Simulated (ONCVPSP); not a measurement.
# An all-electron radial function and its pseudo partner (Fr)

Columns: radius, all-electron u(r) and pseudo u(r) of the 6p shell (level -14.66 eV) of francium in the configuration [Xe] 4f14 5d10 6s2 6p6 7s0.5; PBE, scalar-relativistic, ONCV scheme, ONCVPSP 4.0.1.

```
r (bohr)  all-electron  pseudo
   0.165       -0.0703  0.0116
   0.330        0.2258  0.0458
   0.495       -0.1755  0.1009
   0.660       -0.3884  0.1742
   0.825       -0.2850  0.2620
   0.990       -0.0301  0.3588
   1.155        0.2411  0.4579
   1.320        0.4648  0.5514
   1.485        0.6233  0.6318
   1.650        0.7203  0.6934
   1.815        0.7667  0.7327
   1.980        0.7746  0.7481
   2.145        0.7552  0.7403
   2.310        0.7177  0.7118
   2.475        0.6691  0.6678
   2.640        0.6147  0.6146
   2.805        0.5583  0.5583
   2.970        0.5025  0.5025
   3.135        0.4490  0.4490
   3.300        0.3988  0.3988
   3.465        0.3526  0.3526
   3.630        0.3105  0.3105
   3.795        0.2725  0.2725
   3.960        0.2385  0.2385
   4.125        0.2082  0.2082
   4.290        0.1814  0.1814
```

Problem. How many radial nodes do the two functions have?

Solution. The all-electron 6p function has n − l − 1 = 4 (the table is too coarse to show those close to the nucleus); the pseudo-wave has 0, since the states of the same l below it are removed with the core.

Problem. At about which radius was the pseudo-wave matched?

Solution. 2.78 bohr, where the columns begin to agree (steps of 0.17 bohr).

Problem. Is the pseudo-wave norm-conserving?

Solution. Yes: the ONCV scheme keeps the norm inside the radius equal to the all-electron one, which fixes the energy derivative of the logarithmic derivative at the level.

Run time: the ONCVPSP run behind this took 6.7 s on one thread (processor not recorded).
